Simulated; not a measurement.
Results of a calculation; reference values are marked as such.
Minus the highest occupied eigenvalue as an estimate of the ionisation energy, Np80+ to Np92+. The LB94 potential has the -1/r tail that LDA and GGA lack but no energy functional. Code: a radial shooting solver on a logarithmic mesh with Libxc functionals. Model: scalar-relativistic Kohn-Sham, LB94 model potential, spin-polarised, spherical densities, finite nucleus; open shells are filled with parallel spins first (spin-orbit coupling, left out, can overturn this in heavy ions); Fermi nuclear charge, rms radius 5.7436 fm.

| species | configuration | HOMO | -e(HOMO) (eV) | <r> (bohr) | IE, NIST (eV) | kind |
|---|---|---|---|---|---|---|
| Np80+ | [Ne] 3s2 3p1 | 3p up | 11115.1 | 0.137 | 11930 | theory |
| Np81+ | [Ne] 3s2 | 3s | 12383.7 | 0.135 | 12320 | theory |
| Np82+ | [Ne] 3s1 | 3s up | 12564.3 | 0.135 | 12500 | theory |
| Np83+ | [Ne] | 2p | 26892 | 0.0518 | 25870 | theory |
| Np84+ | [He] 2s2 2p5 | 2p down | 27336 | 0.0515 | 26300 | theory |
| Np85+ | [He] 2s2 2p4 | 2p down | 27777 | 0.0512 | 26770 | theory |
| Np86+ | [He] 2s2 2p3 | 2p up | 28324 | 0.0509 | 27210 | theory |
| Np87+ | [He] 2s2 2p2 | 2p up | 28779 | 0.0507 | 31910 | theory |
| Np88+ | [He] 2s2 2p1 | 2p up | 29231 | 0.0504 | 32500 | theory |
| Np89+ | [He] 2s2 | 2s | 33357 | 0.0545 | 33300 | theory |
| Np90+ | [He] 2s1 | 2s up | 33812 | 0.0543 | 33722 | theory |
| Np91+ | [He] | 1s | 133321 | 0.0134 | 132911 | theory |
| Np92+ | 1s1 | 1s up | 135275 | 0.0133 | 135202 | theory |

Reference values: NIST Atomic Spectra Database (exp. = measured, semi-emp. = semi-empirical, theory = theoretical value adopted there). Open shells are spherical and high-spin; term and fine-structure splittings are not resolved. Spin-orbit splitting is averaged out at the scalar-relativistic level.

Time and hardware: 13 timed runs behind this took 0.05 to 0.21 s of wall time each (median 0.16 s), on one thread (processor not recorded).
